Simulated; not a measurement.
Consider the formal exchange of groups at the Si–C bond: `CO[Si@H](O)C[Si@@H](Cl)OC` + `O[SiH2]O` → `CO[SiH](O)[SiH](O)O` + `CO[SiH](C)Cl`.

Calculated with an electronic-structure code (gas phase, PBE0-D4/def2-TZVP geometries, no zero-point term in ΔE). CCSD(T)/CBS is the MP2 limit (def2-TZVPP, def2-QZVPP) plus CCSD(T) − MP2 in def2-TZVPP, frozen cores. One conformer a species, not always the lowest.

`CO[Si@H](O)C[Si@@H](Cl)OC`:

Z-matrix (Å, degrees):
```
C
O 1 1.407
H 1 1.097 2 111.6
H 1 1.095 2 111.2 3 121.6
H 1 1.091 2 108.4 3 -119.2
Si 2 1.638 1 124.0 3 -52.0
C 6 1.851 2 104.9 1 178.4
O 6 1.646 2 111.9 1 -63.7
H 6 1.488 2 109.4 1 55.7
Si 7 1.844 6 113.4 2 -42.9
H 7 1.094 6 109.5 2 -165.1
H 7 1.095 6 108.5 2 78.1
H 8 0.957 6 117.5 2 100.6
Cl 10 2.071 7 110.3 6 -168.7
O 10 1.632 7 107.1 6 -50.2
H 10 1.480 7 114.2 6 73.5
C 15 1.410 10 124.3 7 179.6
H 17 1.096 15 111.4 10 -54.2
H 17 1.094 15 111.0 10 67.2
H 17 1.091 15 108.1 10 -173.5
```

`O[SiH2]O`:

Z-matrix (Å, degrees):
```
Si
O 1 1.642
O 1 1.642 2 113.5
H 1 1.481 2 111.5 3 116.9
H 1 1.481 2 103.8 3 -121.2
H 2 0.958 1 117.7 3 -66.0
H 3 0.958 1 117.7 2 -66.0
```

`CO[SiH](O)[SiH](O)O`:

```xyz
15

C     0.095   -1.223    2.129
O    -0.633   -0.119    1.641
Si   -0.042    0.910    0.502
O    -1.007    2.238    0.454
Si   -0.144   -0.005   -1.656
O     0.671    0.884   -2.784
O     0.613   -1.457   -1.497
H     0.228   -1.986    1.355
H    -0.464   -1.658    2.959
H     1.084   -0.922    2.494
H     1.354    1.266    0.908
H    -1.097    2.752    1.259
H    -1.546   -0.176   -2.151
H     0.151    1.480   -3.325
H     0.738   -1.984   -2.289
```

`CO[SiH](C)Cl`:

Cartesian coordinates in Å:
```
C -1.815 -0.360 0.447
O -0.696 0.209 1.090
Si 0.631 0.789 0.341
C 1.533 -0.498 -0.642
Cl 0.081 2.295 -0.965
H -2.280 0.353 -0.240
H -1.542 -1.262 -0.111
H -2.541 -0.634 1.213
H 1.457 1.394 1.404
H 0.907 -0.894 -1.445
H 1.837 -1.326 0.004
H 2.428 -0.067 -1.096
```

| species | CCSD(T)/CBS(def2) energy (Eh) |
| --- | --- |
| `CO[Si@H](O)C[Si@@H](Cl)OC` | -1384.44651 |
| `O[SiH2]O` | -441.92975 |
| `CO[SiH](O)[SiH](O)O` | -921.90476 |
| `CO[SiH](C)Cl` | -904.45266 |

Problem. Work out ΔE.

Solution. ΔE = (-921.90476) + (-904.45266) − (-1384.44651) − (-441.92975) = 0.01884 Eh = +11.8 kcal/mol.

Largest T1 diagnostic among the species: 0.012.

The D4 term adds +0.8 kcal/mol with B3LYP and +0.5 kcal/mol with PBE0; it sums over pairs of atoms, weighted by their polarisabilities, and B3LYP, whose exchange is more repulsive, gets the larger term. From PBE to PBE0 (25 % exact exchange), in def2-TZVPP and without D4, ΔE moves by +1.5 kcal/mol.

B3LYP here is the variant with VWN-RPA as its local correlation; programs differ in this.

Wall times of runs on species here (7 to 20 atoms): PBE0-D4/def2-TZVPP single point (4 runs), 0.9 to 9 s each on 2 to 4 threads, plus one NVIDIA H100 GPU for 2 of the runs; MP2/def2-QZVPP single point (4 runs), 4.9 to 11 s each on 2 to 4 threads, plus one NVIDIA H100 GPU for 2 of the runs; PBE0-D4/def2-TZVP relaxation (4 runs), 6 to 42 s each on 2 to 4 threads, plus one NVIDIA H100 GPU for 2 of the runs; CCSD(T)/def2-TZVPP single point (4 runs), 11 to 62 s each on 2 to 4 threads, plus one NVIDIA H100 GPU for 2 of the runs; PBE0-D4/def2-TZVP vibrational analysis (2 runs), 27 to 77 s each on 4 threads. They ran on AMD EPYC 7R13 or Arm Neoverse V1 (where recorded). Some hosts and some GPUs were shared, so the times are rough. The program was a development build.
